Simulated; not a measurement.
Problem. These are the eigenvalues of the occupied orbitals of an atom or ion with whole-number occupations (hartree). Calculated with a radial shooting solver on a logarithmic mesh with Libxc functionals: non-relativistic Kohn-Sham, PBEsol, spin-unpolarised, spherical densities, point nucleus.

| orbital | eigenvalue |
|---|---|
| 1s | -4033.030 |
| 2s | -706.3692 |
| 2p | -684.5042 |
| 3s | -181.1787 |
| 3p | -170.3720 |
| 3d | -150.1623 |
| 4s | -47.37589 |
| 4p | -42.31090 |
| 4d | -32.84120 |
| 4f | -19.65549 |
| 5s | -11.07310 |
| 5p | -9.05554 |
| 5d | -5.49770 |
| 6s | -2.29094 |
| 6p | -1.71820 |
| 5f | -1.39022 |

Which element is it, and in what charge state? The configuration may be excited.

Solution. Z = 96, curium, charge +3: Cm3+ in [Rn] 5f7. The list shows which subshells hold electrons but not how many an open one holds; the 1s level, -4033 hartree, gives Z - s = 89.8 by -(Z - s)^2/2, which with screening narrows Z to a few neighbours, and the depths of the outer levels then fix element, charge and occupations together.

Run time: the run behind this needed 0.15 s of wall time on one thread (processor not recorded).
